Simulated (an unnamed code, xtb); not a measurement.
# Two structures of C2H5Ge

Structure X: `C=[CH][GeH2]`, a doublet. Structure Y: a doublet given by its coordinates. Both are isolated molecules in the gas phase, relaxed with r2SCAN-D4/def2-SVP; the shapes shown needn't be the lowest conformers.

X (Å):

```yaml
atoms:
  - { symbol: C, position_ang: [-0.0236, 0.0828, 0.4818] }
  - { symbol: C, position_ang: [0.6544, -1.0038, 0.0566] }
  - { symbol: Ge, position_ang: [2.5062, -1.3265, 0.4230] }
  - { symbol: H, position_ang: [0.4387, 0.8413, 1.1248] }
  - { symbol: H, position_ang: [-1.0725, 0.2504, 0.2102] }
  - { symbol: H, position_ang: [0.1426, -1.7191, -0.6017] }
  - { symbol: H, position_ang: [2.8471, -2.8244, 0.5097] }
  - { symbol: H, position_ang: [2.9905, -0.5405, 1.6554] }
```

Y (Å):

```xyz
8

C     0.6941   -1.2255    1.1152
C     0.4314   -0.6221   -0.1168
Ge    2.6706   -1.1039   -0.0395
H     0.8620   -0.6235    2.0124
H     0.3872    0.4662   -0.2125
H     0.0423   -1.2118   -0.9522
H     0.5145   -2.2950    1.2595
H     2.9106    0.3342    0.6156
```

Close contacts (Å): C1–C2 1.40, C1–Ge3 2.29, C2–Ge3 2.29, C1–H4 1.09, C1–H7 1.09, C2–H5 1.09, C2–H6 1.09, Ge3–H8 1.60.

Runs give these differences E(Y) − E(X): GFN2-xTB −0.640 eV; HF/STO-3G +1.398 eV (at GFN2-xTB geometries); r2SCAN-D4/def2-SVP//GFN2-xTB −0.025 eV.

Q: Which of the two would you expect CCSD(T)/def2-SVP electronic energies to favour?

A: Structure X; the calculation gives E(Y) − E(X) = +0.252 eV.

How the difference moves with the method:

```csv
level,geometry,E(Y) − E(X) (eV),departure from the last row (eV),"job, with rough time for the two"
GFN2-xTB,GFN2-xTB,−0.640,−0.893,optimisation
HF/STO-3G,GFN2-xTB,+1.398,+1.146,"single point, 0.57 s"
r2SCAN-D4/def2-SVP//GFN2-xTB,GFN2-xTB,−0.025,−0.277,"single point, 6.2 s"
r2SCAN-D4/def2-SVP,r2SCAN-D4/def2-SVP,+0.065,−0.187,"optimisation, 93 s"
HF/def2-SVP,r2SCAN-D4/def2-SVP,+0.562,+0.310,part of the CCSD(T) run
MP2/def2-SVP,r2SCAN-D4/def2-SVP,+0.047,−0.205,part of the CCSD(T) run
CCSD(T)/def2-SVP,r2SCAN-D4/def2-SVP,+0.252,,"single point, 28 s"
```

GFN2-xTB, r2SCAN-D4/def2-SVP//GFN2-xTB put the two in the other order. The largest departure from CCSD(T)/def2-SVP is that of HF/STO-3G, 1.146 eV. MP2 in a larger basis moves the difference by −0.124 eV, a step that isn't added because spin contamination makes open-shell MP2 unreliable in this search.

With harmonic frequencies from r2SCAN-D4/def2-SVP (ideal gas, rigid rotor, one conformer each, 298.15 K, 1 atm): the zero-point term adds +0.069 eV; ΔH is +0.324 and ΔG +0.306 eV.

Open shells are spin-unrestricted, with notable spin contamination under HF/STO-3G, HF/def2-SVP, MP2/def2-SVP, CCSD(T)/def2-SVP. The correlated steps freeze 11 core orbitals; the filled d shell of Ge is correlated, in a basis made for valence electrons. Mirror images aren't counted in ΔG. Run with the unnamed code, xtb 6.7.1; the last row on 2 threads of Arm Neoverse V1 on a shared host.
